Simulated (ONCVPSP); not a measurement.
**Configuration tests for radium (ONCV)**

```
Element                 : Ra (Z = 88)
Generator               : ONCVPSP 4.0.1
Type                    : optimised norm-conserving Vanderbilt (ONCV)
Functional              : LDA (Perdew-Zunger)
Relativity              : scalar-relativistic
Frozen core             : [Xe] 4f14 5d10
Valence charge          : 10
Reference configuration : 6s2 6p6 7s2
Partial waves           : 6s+7s: rc 2.50 bohr, ncon 3, nbas 6, qcut 5 1/bohr, 2 projectors; 6p: rc 3.05 bohr, ncon 4, nbas 7, qcut 4.5 1/bohr, 2 projectors, debl 0.4 Ha; d scattering state at 0.26 Ha: rc 2.50 bohr, ncon 3, nbas 6, qcut 3.5 1/bohr, local
Local potential         : the d channel
Core correction         : Teter function, fcfact 2.5, rcfact 1.75
```

In the p channel the program set the typed energies aside and used -0.614, 0.250 Ha. In the d channel the program set the typed energies aside and used 0.050 Ha.

Energies are relative to the spin-unpolarised reference configuration 6s2 6p6 7s2; without spin polarisation the order of configurations can differ from experiment.

```json
{"valence configuration": "6s2 6p6 7s1", "charge": "+1", "ΔE all-electron (eV)": "5.646", "error AE − PS (meV)": "-2.2"}
{"valence configuration": "6s2 6p6 7s0", "charge": "+2", "ΔE all-electron (eV)": "16.002", "error AE − PS (meV)": "-15"}
{"valence configuration": "6s2 6p6 7s1.5", "charge": "+0.5", "ΔE all-electron (eV)": "2.255", "error AE − PS (meV)": "-0.6"}
{"valence configuration": "6s2 6p6 6d1 7s1", "charge": "0", "ΔE all-electron (eV)": "2.009", "error AE − PS (meV)": "-5.1"}
```

Timing: the ONCVPSP run behind this took 3.1 s (wall time) on one thread (processor not recorded).
